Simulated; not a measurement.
Species: Rn65+. Configuration: [Ar] 3d3. Method: Dirac Kohn-Sham, relativistic LDA (MacDonald-Vosko exchange, VWN5 correlation), spin-unpolarised, spherical densities, finite nucleus; open shells fill j = l - 1/2 first; Fermi nuclear charge, rms radius 5.6915 fm; computed with a radial shooting solver on a logarithmic mesh with Libxc functionals.

Spin-orbit splittings of the eigenvalues, e(l+1/2) - e(l-1/2), with zeta = 2 splitting/(2l+1) and mean radii in bohr:

| shell | occ. | splitting (eV) | zeta (eV) | <r> j=l-1/2 | <r> j=l+1/2 |
|---|---|---|---|---|---|
| 2p | 6 | 2742 | 1828 | 0.05094 | 0.06012 |
| 3p | 6 | 702.8 | 468.5 | 0.1454 | 0.1598 |
| 3d | 3 | 156.0 | 62.39 | 0.1366 | 0.1410 |

Cost: the run behind this took 0.07 s on one thread (processor not recorded).
